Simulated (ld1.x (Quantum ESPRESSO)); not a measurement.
**Scattering properties, PAW potential for zirconium (Zr)**

| Item | Value |
| --- | --- |
| Element | zirconium |
| Generator | ld1.x (Quantum ESPRESSO) 7.5 |
| Type | PAW |
| Functional | PBE |
| Relativity | scalar-relativistic |
| Frozen core | [Ar] 3d10 |
| Valence charge | 12 |
| Reference configuration | 4s2 4p6 4d2 5s2 5p0 |
| Partial waves | 4s (bound): rcut 2.00, rcutus 2.35 bohr; 5s (bound): rcut 2.00, rcutus 2.35 bohr; 4p (bound): rcut 1.80, rcutus 2.10 bohr; 5p (bound, empty): rcut 1.80, rcutus 2.10 bohr; 4d (bound): rcut 2.30, rcutus 3.10 bohr; 4d channel at 3.55 Ry: rcut 2.30, rcutus 3.10 bohr |
| Local potential | all-electron potential smoothed inside 3.05 bohr (lloc = -1) |
| Core correction | Bessel-smoothed model core inside 1.80 bohr |
| Augmentation charge | PSQ, inside the norm-conserving radii |

The phase is arctan(r·u′/u) with u = r·R(r), unwrapped; energies in Ry, scanned from -6 to 5 Ry. A pole is an energy at which the radial function vanishes at the test radius. The pseudo phase is shifted by a multiple of π to meet the all-electron one at the reference energy, and phase errors are pseudo minus all-electron; the curves can meet again beyond the range given. Levels narrower than the energy grid can be missing from the lists of poles. n/a: not evaluated, since a narrow level or a reset projector energy made the automatic matching unsafe.

| channel | radius (bohr) | reference energy (Ry) | poles, all-electron | poles, pseudo | unbroken range about the reference energy with phases within 0.05 rad | phase error 1 Ry above the reference energy (rad) |
| --- | --- | --- | --- | --- | --- | --- |
| s | 3.34 | -0.33 | 1.02 | 1.02 | n/a | n/a |
| p | 3.34 | -0.11 | -2.36, 1.87 | -2.36, 1.88 | below 3.8 | +0.001 |
| d | 3.34 | -0.26 | -0.00, 3.52 | -0.00, 3.52 | the whole range | -0.007 |

Phases in the s channel:

```
E (Ry)  all-electron  pseudo
 -6.00         1.440   1.440
 -5.48         1.433   1.433
 -4.96         1.424   1.424
 -4.44         1.412   1.412
 -3.92        -1.717  -1.717
 -3.40        -1.750  -1.750
 -2.88        -1.772  -1.772
 -2.36        -1.803  -1.803
 -1.84        -1.851  -1.851
 -1.32        -1.942  -1.943
 -0.80        -2.201  -2.201
 -0.28        -3.529  -3.529
  0.24        -4.460  -4.461
  0.76        -4.659  -4.660
  1.28        -4.754  -4.755
  1.80        -4.829  -4.833
  2.32        -4.920  -4.933
  2.84        -5.103  -5.159
  3.36        -5.862  -6.331
  3.88        -7.303  -7.468
  4.40        -7.618  -7.683
  4.92        -7.726  -7.769
```

The run behind this took 4 s of wall time on one thread (processor not recorded).
